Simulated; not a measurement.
All-electron atom: Bh III in [Rn] 5f14 6d4 7s1. Calculated with a radial shooting solver on a logarithmic mesh with Libxc functionals: scalar-relativistic Kohn-Sham, LDA (Slater exchange, Perdew-Wang correlation), spin-unpolarised, spherical densities, finite nucleus; Fermi nuclear charge, rms radius 5.97 fm (estimated from 0.836 A^(1/3) + 0.57 fm); hard spherical wall at 8 bohr.

Radial electron density D(r) = 4 pi r^2 rho(r):

```
   r/bohr * D(r) (the largest magnitude, 220, reaches the edge; | marks zero)
 0.000641 |       *
0.0008687 |          *
 0.001187 |              *
 0.001621 |                    *
 0.002197 |                          *
 0.003002 |                                *
 0.004101 |                                     *
 0.005558 |                                        *
 0.007593 |                                       *
  0.01037 |                                    *
  0.01406 |                                  *
  0.01921 |                                       *
  0.02624 |                                                  *
  0.03556 |                                                      *
  0.04858 |                                              *
  0.06637 |                                            *
  0.08994 |                                                     *
   0.1229 |                                              *
   0.1679 |                                   *
   0.2275 |                                         *
   0.3108 |                            *
   0.4246 |               *
   0.5755 |               *
   0.7862 |          *
    1.074 |     *
    1.456 |  *
    1.989 |*
    2.717 *
    3.682 *
     5.03 *
    6.872 *
```

D(r) has 5 maxima, at r = 0.00602, 0.0336, 0.0967, 0.229, 0.527 bohr, and minima at 0.0133, 0.0593, 0.167, 0.445 bohr, inside which lie 1.78, 10.57, 30.38, 62.92 electrons.

Time and hardware: the run behind this took 0.25 s on one thread (processor not recorded).
